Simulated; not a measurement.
Results of a calculation; reference values are marked as such.
Species: neutral oganesson. Configuration: [Rn] 5f14 6d10 7s2 7p6 (a chosen configuration; the ground configuration is not known).

Code: a radial shooting solver on a logarithmic mesh with Libxc functionals. Model: scalar-relativistic Kohn-Sham, PBEsol, spin-polarised, spherical densities, finite nucleus; Fermi nuclear charge, rms radius 6.14 fm (estimated from 0.836 A^(1/3) + 0.57 fm); hard spherical wall at 5 bohr.

Energy parts (eV):
part                       energy
total                 -1473360.71
kinetic                2055626.42
electron-nucleus      -4021432.76
Hartree                 512709.69
exchange-correlation    -20264.06

Orbitals (lengths in bohr, moments of r in powers of bohr; <r^-3> diverges for s and p1/2; r(max) is where P^2 peaks; r(90%) holds 90 % of the orbital's charge):
orbital  occ.  eigenvalue (eV)  <r^-3>  r(90%)    r(max)   <1/r>
1s          2        -222618.5       -  0.0170  0.004490   217.2
2s          2        -46608.37       -  0.0591   0.03069   51.18
2p          6        -33530.92  150900  0.0640   0.02961   33.78
3s          2        -12665.59       -   0.145   0.09000   17.89
3p          6        -9203.834   40680   0.164    0.1006   13.26
3d         10        -7337.228    3267   0.157   0.08394   11.78
4s          2        -3728.375       -   0.298    0.2001   7.768
4p          6        -2611.236   12090   0.344    0.2291   6.066
4d         10        -1903.280   922.4   0.363    0.2325   5.388
4f         14        -1276.274   216.4   0.353    0.1949   5.007
5s          2        -1029.634       -   0.571    0.3962   3.702
5p          6        -652.0387    3607   0.675    0.4618   2.939
5d         10        -388.4447   247.9   0.768    0.5063   2.520
6s          2        -218.7542       -    1.12    0.7669   1.741
5f         14        -151.7182   45.69   0.908    0.5455   2.113
6p          6        -108.9563   837.7    1.41    0.9349   1.332
6d         10         -33.1550   41.15    1.90     1.148  0.9975
7s          2         -25.1832       -    2.57     1.620  0.7216
7p          6          -4.4552   104.5    3.50     2.262  0.4972
7d          0           9.7023   6.076    4.01     3.129  0.3987
6f          0          12.6465   1.389    3.78     2.573  0.4559

The highest occupied level is 7p at -4.455 eV. The electron density at the nucleus is 7.173e+07 e/bohr^3 (large components only). Summed over all electrons, <r^2> = 88.63 bohr^2, which gives a Langevin (diamagnetic) susceptibility term of -70.2 x 10^-6 cm^3/mol. The pressure on the wall is 23.1 GPa.

The run behind this took 0.35 s of wall time on one thread (processor not recorded).
